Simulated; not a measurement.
Reactions of C$_{2}$H$_{3}$F$_{3}$SeSi, SMILES `C=C[Se][Si](F)(F)F`.

Program: an electronic-structure code. Geometries: PBE0-D4/def2-TZVP. ΔE: electronic, gas phase. CCSD(T)/CBS adds triple-zeta CCSD(T) − MP2 to the extrapolated MP2 energy (def2 sets, frozen cores). This one scheme is used for every species. DFT in def2-TZVPP. Elements past krypton have def2 core potentials. For As, Ge, I, Se outer-core shells are correlated without core-valence functions, which leaves a few kJ/mol of doubt a bond. Scalar relativity is left out up to krypton. Each species was taken in one conformer, which may not be the lowest.

```json
{"reaction": "`C=C[Se][Si](F)(F)F` + `CCCO` → `C=C[Se]CO` + `CC[Si](F)(F)F`", "CCSD(T)/CBS(def2) (eV)": "0.46"}
{"reaction": "`C=C[Se][Si](F)(F)F` + CH₃OH → `C=C[Se]CO` + `F[SiH](F)F`", "CCSD(T)/CBS(def2) (eV)": "?"}
{"reaction": "`C=C[Se][Si](F)(F)F` + `CBCC` → `C=C[Se]CC` + `CB[Si](F)(F)F`", "CCSD(T)/CBS(def2) (eV)": "1.09"}
{"reaction": "`C=C[Se][Si](F)(F)F` + `CCNC` → `CN[Si](F)(F)F` + `C=C[Se]CC`", "CCSD(T)/CBS(def2) (eV)": "-0.53"}
{"reaction": "`C=C[Se][Si](F)(F)F` + `O[SiH2][SiH3]` → `C=CO[SiH2][SiH3]` + `F[Si](F)(F)[SeH]`", "CCSD(T)/CBS(def2) (eV)": "?"}
{"reaction": "`C=C[Se][Si](F)(F)F` + `C#CCO` → `C#CCOC=C` + `F[Si](F)(F)[SeH]`", "CCSD(T)/CBS(def2) (eV)": "?"}
{"reaction": "`C=C[Se][Si](F)(F)F` + `CSC=N` → `C=C[Se]C=N` + `CS[Si](F)(F)F`", "CCSD(T)/CBS(def2) (eV)": "0.17"}
{"reaction": "`C=C[Se][Si](F)(F)F` + `BI` → `B[Se]C=C` + `F[Si](F)(F)I`", "CCSD(T)/CBS(def2) (eV)": "-0.45"}
{"reaction": "`C=C[Se][Si](F)(F)F` + `[SiH3][AsH2]` → `F[Si](F)(F)[SeH]` + `C=C[SiH2][AsH2]`", "CCSD(T)/CBS(def2) (eV)": "-0.44"}
{"reaction": "`C=C[Se][Si](F)(F)F` + `Cl[SiH2][GeH3]` → `F[Si](F)(F)[SiH2]Cl` + `C=C[Se][GeH3]`", "CCSD(T)/CBS(def2) (eV)": "0.31"}
```

(1) Fill in the missing values. (Estimate.)

Largest T1 diagnostic: 0.013, for `CSC=N`.

Answers

(1) The calculation gave: `C=C[Se][Si](F)(F)F` + CH₃OH → `C=C[Se]CO` + `F[SiH](F)F`: +0.81 eV; `C=C[Se][Si](F)(F)F` + `O[SiH2][SiH3]` → `C=CO[SiH2][SiH3]` + `F[Si](F)(F)[SeH]`: +0.26 eV; `C=C[Se][Si](F)(F)F` + `C#CCO` → `C#CCOC=C` + `F[Si](F)(F)[SeH]`: +0.10 eV.

Wall times of runs on species here (4 to 13 atoms): PBE0-D4/def2-TZVPP single point (27 runs), 0.55 to 9.5 s each on 2 to 4 threads, plus one NVIDIA H100 GPU for 2 of the runs; PBE0-D4/def2-TZVP relaxation (27 runs), 3.9 s to 2.5 min each on 2 to 4 threads, plus one NVIDIA H100 GPU for 2 of the runs; CCSD(T)/def2-TZVPP single point (27 runs), 2.2 s to 6.7 min each on 2 to 4 threads, plus one NVIDIA H100 GPU for 3 of the runs; PBE0-D4/def2-TZVP vibrational analysis (23 runs), 7.5 s to 8.1 min each on 2 to 4 threads. They ran on various AMD EPYC, Arm Neoverse and Intel Xeon processors (where recorded). Some hosts and some GPUs were shared with other jobs. The program was a development build.
